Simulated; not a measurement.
Saddle point of CH$_{6}$BClO$_{2}$, closed shell (BH₂ClO₂ ([OH][B]([OH])[Cl]) + CH₄ → CH₅BO₂ ([CH3][B]([OH])[OH]) + HCl; bonds formed: B1–C6, Cl2–H5; bonds broken: B1–Cl2, H5–C6), PBE0-D4/def2-TZVP structure:

```tsv
atom	x (Å)	y (Å)	z (Å)
B1	-0.4066	0.3734	0.1850
Cl2	1.1380	1.7278	-0.8876
O3	-1.4982	0.4430	-0.6298
O4	-0.4343	0.6839	1.5046
H5	0.9300	0.1534	-0.3887
C6	0.6083	-1.0658	-0.0150
H7	-1.2871	0.5751	-1.5565
H8	-1.0600	1.3879	1.6944
H9	0.6960	-1.5128	-1.0036
H10	-0.2001	-1.5738	0.5194
H11	1.5140	-1.1920	0.5776
```

Energies are electronic, without zero-point energy. Barriers and step energies count from the start structure reached by relaxing down the imaginary mode; all methods use the PBE0-D4 structures, on which another method's saddle can fall below an end. Program: an electronic-structure code. Basis: def2-TZVPP, with def2-QZVPP for the basis limit. Cores are frozen in the correlated methods. B3LYP uses VWN-RPA correlation. Extrapolation: Hartree–Fock as exp(−7.88 √X), correlation as X^−2.97.

```
      method  barrier (kJ/mol)  step energy (kJ/mol)
       SPW92             166.4                  45.8
      PBE-D4             204.2                  60.9
     BLYP-D4             226.7                  63.3
   r2SCAN-D4             215.8                  66.6
      B97M-V             237.5                  68.2
     PBE0-D4             219.9                  62.2
    B3LYP-D4             238.0                  63.7
  r2SCAN0-D4             226.6                  66.1
    BHLYP-D4                 ?                  65.6
CAM-B3LYP-D4                 ?                  60.6
     wB97X-V                 ?                  64.3
     wB97M-V             236.8                  64.7
      B2PLYP             246.2                  64.9
    PBE-QIDH             234.2                  64.1
  RPA on PBE             250.1                  65.1
          HF             312.6                  75.8
         MP2             239.4                  66.2
        CCSD             258.9                  64.2
     CCSD(T)             247.1                  63.9
```

**Question.** Fill in the withheld barriers. (An estimate is asked for; the value comes from the calculation.)

**Answer.** By the calculation: CAM-B3LYP-D4 243.6; BHLYP-D4 257.9; wB97X-V 241.6 kJ/mol. Each is the energy of the saddle less that of the start structure, by the same method.

For comparison, the barrier by CCSD(T) at an estimated basis limit (MP2 extrapolated from triple and quadruple zeta, plus CCSD(T) − MP2 in triple zeta) is 242.0 kJ/mol.

T1 diagnostic: at most 0.012.

Labels in which every atom is bracketed show which atoms are joined, not bond orders.

For scale, one of the runs: CCSD(T)/def2-TZVPP, 250 basis functions, launched by `dft run in.yaml --threads 8 --pin off --events-out ev --progress --plain --max-ram 19148MiB`. The run took 100 s on 8 CPU threads of an Arm Neoverse V1 (shared host), with 5.6 GiB of host memory at its peak.
